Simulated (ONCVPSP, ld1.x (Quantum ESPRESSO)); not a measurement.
# Hardness and transferability of assorted potentials

Generated with ld1.x 7.5 (TM, RRKJ, ultrasoft, PAW), atompaw 4.2 or ONCVPSP 4.0.1. The cutoff is in Ry: for ld1.x and atompaw files where the sum of valence levels is converged to 10 mRy in a Bessel basis, for ONCV files where the hardest occupied wave has 1 mHa per electron of residual kinetic energy. The error is the largest all-electron minus pseudo excitation energy over each file’s own four to seven test configurations (ionisations up to +4, promotions, holes and added fractions of an electron), all of which were solved. The labels leave out finer settings (local radius, basis sizes, second energies), which also bear on the numbers. Spin-polarised tests are not counted. The rows are a selection from randomly drawn settings: files with unsolved tests, undetermined cutoffs or missed reference levels are left out.

A true bound ghost makes a file unfit for plane-wave use even where its test errors are small: the radial tests pick states by their node count and pass the ghost by.

| element | potential | cutoff (Ry) | largest error (meV) | bound ghosts |
| --- | --- | --- | --- | --- |
| Ga | ONCV, LDA (Perdew-Wang 92), scalar-relativistic, rc 1.50/1.85/1.25 (spd), local d, core correction yes, reference 3d10 4s2 4p0.5, qcut 5/4.8/12.9, projectors 1/3/0 | 131 | +2.1 | s, p |
| Ga | RRKJ, LDA (PZ), scalar-relativistic, rc 2.58/3.54/1.88 (spd), local d, core correction no, reference 3d10 4s1.5 4p1.5 | 100 | -413 | s |
| Cd | ONCV, PBE, scalar-relativistic, rc 1.75/1.35/1.90/1.60 (spdf), local smoothed, core correction yes, reference 4p6 4d10 5s1.5, qcut 4.6/8.3/7.7/7.6, projectors 2/3/2/2 | 47 | -15 | s |
| La | ONCV, PBE, scalar-relativistic, rc 2.80/1.85/3.35/3.30 (spdf), local smoothed, core correction yes, reference 5s2 5p6 5d1 6s2, qcut 4.6/4.4/3.8/3.4, projectors 2/1/2/2 | 48 | +294 | s, f |
| W | ONCV, PBE, fully relativistic, rc 1.90/2.00/2.30 (spd), local smoothed, core correction yes, reference 5s2 5p6 5d5 6s1, qcut 6.8/6.7/6.9, projectors 2/2/1 | 35 | +5.9 | none |
| Pa | ONCV, LDA (Perdew-Wang 92), scalar-relativistic, rc 2.10/1.90/4.00/1.65 (spdf), local smoothed, core correction no, reference 5f2 6s2 6p6 6d1 7s1, qcut 4.8/4.9/3.1/9.9, projectors 3/2/2/2 | 77 | +37 | none |

**Question.** Fill in the row for V: ONCV, PW91, scalar-relativistic, rc 2.80/3.95/1.40 (spd), local smoothed, core correction yes, reference 3d3 4s1.5 4p0.5, qcut 2.1/2.1/10.9, projectors 3/2/2.

**Answer.** cutoff 90 Ry, largest error -152 meV, bound ghosts: none.

Timing: 7 timed runs behind this took 1.5 to 8.2 s of wall time each (median 5.8 s), on one thread (processor not recorded).
